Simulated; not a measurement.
Results of a calculation; reference values are marked as such.
Q: Isoelectronic series with 1 electrons, each ion in its NIST ground configuration. Code: a radial shooting solver on a logarithmic mesh with Libxc functionals. Model: scalar-relativistic Kohn-Sham, SCAN, spin-polarised, spherical densities, finite nucleus; open shells are filled with parallel spins first (spin-orbit coupling, left out, can overturn this in heavy ions); meta-GGA in the generalised Kohn-Sham scheme; Fermi nuclear charge, rms radius of each element as measured or else 0.836 A^(1/3) + 0.57 fm. Total energies (hartree) and mean radii <r> (bohr):

ion,configuration,E (hartree),1s up
Sc20+,1s1,-221.81654,0.07090
Fe25+,1s1,-341.10976,0.05702
Kr35+,1s1,-659.61058,0.04070
Nb40+,1s1,-860.23688,0.03548
Sb50+,1s1,-1348.98500,0.02801
Ba55+,1s1,-1639.5870,0.02523
Pm60+,1s1,-1963.0644,0.02288
Dy65+,1s1,-2321.3070,0.02086
Os75+,1s1,-3151.7723,0.01754
Tl80+,1s1,-3630.0501,0.01614
Rn85+,1s1,-4155.3390,0.01488
Cm95+,1s1,-5368.5630,0.01267

Estimate the row of Pd45+ (1s1).

A: E (hartree) -1089.65077; 1s up 0.03135.

Run times: 13 timed runs behind this needed 0.08 to 0.76 s of wall time each (median 0.24 s), on one thread (processor not recorded).
